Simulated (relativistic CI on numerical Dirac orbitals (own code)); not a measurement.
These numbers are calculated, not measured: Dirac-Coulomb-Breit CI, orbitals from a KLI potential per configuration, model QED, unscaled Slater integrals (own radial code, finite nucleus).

Configurations in the expansion (outside the closed core [Kr] 4d10 4f14): 5s2 5p6 5d10, 5s2 5p6 5d9 5f, 5s2 5p6 5d9 6s, 5s2 5p6 5d9 5g, 5s2 5p6 5d9 6p, 5s2 5p5 5d10 5f, 5s2 5p6 5d9 6d, 5s2 5p5 5d10 5g, 5s 5p6 5d10 5f, 5s2 5p5 5d10 6s, 5s2 5p6 5d9 7s, 5s2 5p6 5d9 6f, 5s2 5p6 5d9 7p, 5s2 5p5 5d10 6p, 5s2 5p6 5d9 7d, 5s 5p6 5d10 5g, 5s2 5p6 5d9 6g, 5s2 5p6 5d9 8s, 5s2 5p6 5d9 8p. Double excitations out of closed p, d and f shells are left out; levels of such configurations are missing from the list, as are those of other unlisted configurations, and high levels can miss mixing partners.

At this charge energies of transitions that change n are usually good to better than 1 %, and those within a shell (Δn = 0) to a few per cent.

Outline of the computed level scheme of Cm XIX. Lowest level of each configuration: 5s2 5p6 5d10 1S_0 at 0.000 eV; 5s2 5p6 5d9 6s 3D_3 at 104.723 eV; 5s2 5p6 5d9 5f 3P°_0 at 121.928 eV; 5s2 5p6 5d9 6p 3P°_2 at 134.077 eV; 5s2 5p6 5d9 6d 3S_1 at 201.362 eV.

Some strong electric-dipole decays among the lowest 45 levels: 5s2 5p6 5d9 5f 1P°_1 → 5s2 5p6 5d10 1S_0 (6.4e+12 s⁻¹); 5s2 5p6 5d9 6d 3G_4 → 5s2 5p6 5d9 6p 3F°_3 (1.5e+11 s⁻¹); 5s2 5p6 5d9 6d 3D_2 → 5s2 5p6 5d9 6p 3P°_2 (1.3e+11 s⁻¹); 5s2 5p6 5d9 6d 3F_3 → 5s2 5p6 5d9 6p 3F°_3 (9.3e+10 s⁻¹); 5s2 5p6 5d9 6d 3G_5 → 5s2 5p6 5d9 6p 3F°_4 (8.0e+10 s⁻¹); 5s2 5p6 5d9 5f 3D°_1 → 5s2 5p6 5d10 1S_0 (7.2e+10 s⁻¹); 5s2 5p6 5d9 6p 3D°_1 → 5s2 5p6 5d10 1S_0 (7.0e+10 s⁻¹); 5s2 5p6 5d9 6p 3F°_4 → 5s2 5p6 5d9 6s 3D_3 (7.0e+10 s⁻¹).

LS names give the leading component of a level, which can be under half, so a name can repeat, a term be missing and a line seem to break the LS rules.

Cost: the calculation behind this needed 1.9 s of wall time on one thread of AMD EPYC 9R45 (Zen 5). The host was shared with other jobs.
